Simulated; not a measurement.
`C=C[SiH2]N[SiH3]` + `O[SiH](O)[SiH2]F` → `C=C[SiH2][SiH](O)O` + `F[SiH2]N[SiH3]`  (redistribution)

Program: an electronic-structure code. Geometries: PBE0-D4/def2-TZVP. ΔE: electronic, gas phase. CCSD(T)/CBS adds triple-zeta CCSD(T) − MP2 to the extrapolated MP2 energy (def2 sets, frozen cores). This one scheme is used for every species. Functionals use def2-TZVPP. Each species was taken in one conformer, which may not be the lowest.

`C=C[SiH2]N[SiH3]`:

Cartesian coordinates in Å:
```
C -2.211 -0.102 1.936
C -1.463 -0.597 0.952
Si 0.313 -0.106 0.713
N 0.578 0.608 -0.837
Si 1.722 0.185 -2.057
H -1.809 0.615 2.647
H -3.249 -0.387 2.080
H -1.918 -1.310 0.266
H 1.217 -1.283 0.776
H 0.634 0.829 1.830
H -0.013 1.400 -1.050
H 2.439 -1.029 -1.597
H 1.051 -0.097 -3.356
H 2.710 1.272 -2.305
```

`O[SiH](O)[SiH2]F`:

Cartesian coordinates in Å:
```
O 0.765 -0.367 1.762
Si -0.068 -0.742 0.394
O -1.701 -0.694 0.583
Si 0.399 0.853 -1.273
F 0.592 2.264 -0.513
H 0.751 0.549 2.049
H 0.384 -2.120 0.070
H -2.105 -1.320 1.188
H 1.670 0.556 -1.985
H -0.686 1.021 -2.274
```

`C=C[SiH2][SiH](O)O`:

Z-matrix (Å, degrees):
```
Si
C 1 1.867
Si 1 2.347 2 111.1
H 1 1.493 2 109.7 3 -121.6
H 1 1.491 2 109.7 3 121.5
C 2 1.331 1 124.3 3 8.4
H 2 1.090 1 117.9 3 -171.7
O 3 1.647 1 104.6 2 -173.9
O 3 1.652 1 112.6 2 -51.1
H 3 1.487 1 114.0 2 65.2
H 6 1.087 2 122.2 1 0.2
H 6 1.087 2 121.8 1 179.9
H 8 0.959 3 117.7 1 -169.7
H 9 0.959 3 117.2 1 -51.4
```

`F[SiH2]N[SiH3]`:

Z-matrix (Å, degrees):
```
Si
N 1 1.706
F 1 1.601 2 112.6
H 1 1.478 2 108.8 3 117.8
H 1 1.480 2 109.3 3 -117.5
Si 2 1.733 1 128.1 3 -87.6
H 2 1.011 1 115.6 3 85.3
H 6 1.487 2 110.9 1 -127.0
H 6 1.487 2 112.0 1 112.6
H 6 1.483 2 106.7 1 -7.3
```

Task: Is it downhill or uphill in electronic energy at CCSD(T)/CBS, and by how much? (Estimate.)

Result: the program gave: Downhill: ΔE = -28.9 kJ/mol.

Task: What do these levels give: PBE0-D4, ωB97M-V, r2SCAN, HF/def2-TZVPP, CCSD/def2-TZVPP, HF/def2-QZVPP? (Best estimate.)

Result: Computed: PBE0-D4 -29.2, ωB97M-V -29.0, r2SCAN -29.6, HF/def2-TZVPP -22.0, CCSD/def2-TZVPP -29.0, HF/def2-QZVPP -21.7 kJ/mol.

Largest T1 diagnostic among the species: 0.013.

In def2-TZVPP, CCSD(T) changes the Hartree–Fock value by −8.5 kJ/mol (the triples alone add −1.5 kJ/mol) and MP2 changes it by −8.3 kJ/mol.

Wall-clock times of runs on species here (10 to 14 atoms): PBE0-D4/def2-TZVPP single point (4 runs), 1.8 to 4.1 s each on 2 to 4 threads, plus one NVIDIA H100 GPU for one of the runs; B97M-V/def2-TZVPP single point (3 runs), 3.5 to 10 s each on 2 to 4 threads; CCSD(T)/def2-TZVPP single point (4 runs), 2 s to 11 min each on 2 to 4 threads, plus one NVIDIA H100 GPU for 2 of the runs; PBE0-D4/def2-TZVP vibrational analysis (3 runs), 46 s to 3.1 min each on 2 to 4 threads, plus one NVIDIA H100 GPU for one of the runs. They ran on various AMD EPYC, Arm Neoverse and Intel Xeon processors. The hosts and some GPUs were shared, so the times are rough. The program was a development build.
